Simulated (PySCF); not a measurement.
Structure problem from calculated spectra and properties.

Formula: C4N4S4Si.

| Item | Value |
| --- | --- |
| Triplet | lowest triplet excitation (Tamm–Dancoff): 4.39 eV [TDA wB97X-D/def2-SVPD] |
| Dipole | 0.00 D by symmetry (numerical residue 0.01 D) [wB97X-D/def2-SVPD] |
| 13C NMR | chemical shifts (computed TMS as zero) by class: 131.0 (4 C) ppm [GIAO KT2/pcSseg-1] |
| Rotational structure | rotational constants A, B, C: 0.245, 0.244, 0.243 GHz [PBE0-D3(BJ)/def2-SVP] |
| NMR, other nuclei | isotropic shieldings of nuclei other than C and H, by class: 144 (4 N), 540 (1 Si), 722 (4 S) ppm [GIAO KT2/pcSseg-1] |
| Polarisability | 202.8 au [wB97X-D/def2-SVPD] |
| UV, first state | lowest singlet excitation: 4.79 eV (259 nm, f = 0.000) [TDDFT wB97X-D/def2-SVPD] |

The electronic properties come from PySCF, for the isolated species, density fitting. Levels stand in brackets. Isolated species at its PBE0-D3(BJ)/def2-SVP geometry, gas phase. NMR values are class means; diastereotopic atoms form classes of their own.

Question: What is the compound? Reason from the data.

Answer: 4 carbons fall into 1 class: carbon bonded to N and S (131.0 ppm, 4 C). The other shieldings belong to: 144 ppm, nitrogen bonded to C and Si; 540 ppm, silicon bonded to 4 N; 722 ppm, sulfur bonded to C. The vanishing dipole is forced by symmetry. The optimised geometry has point group Td and is a spherical top (the spread among constants that symmetry makes equal is optimisation noise). Structure: Si(NCS)4, `S=C=N[Si](N=C=S)(N=C=S)N=C=S`. The assignments are read from this structure; whether some other isomer fits the data as well wasn't checked.

Wall-clock times with 13 atoms in the input: KT2/pcSseg-1 NMR shielding, 25 s; TDDFT wB97X-D/def2-SVPD, 52 s; PBE0-D3(BJ)/def2-SVP geometry optimisation, 98 s. They ran on 2 threads of AMD EPYC 9R45. The times give a sense of scale, and aren't a controlled comparison. The hosts were shared, so the times are rough.
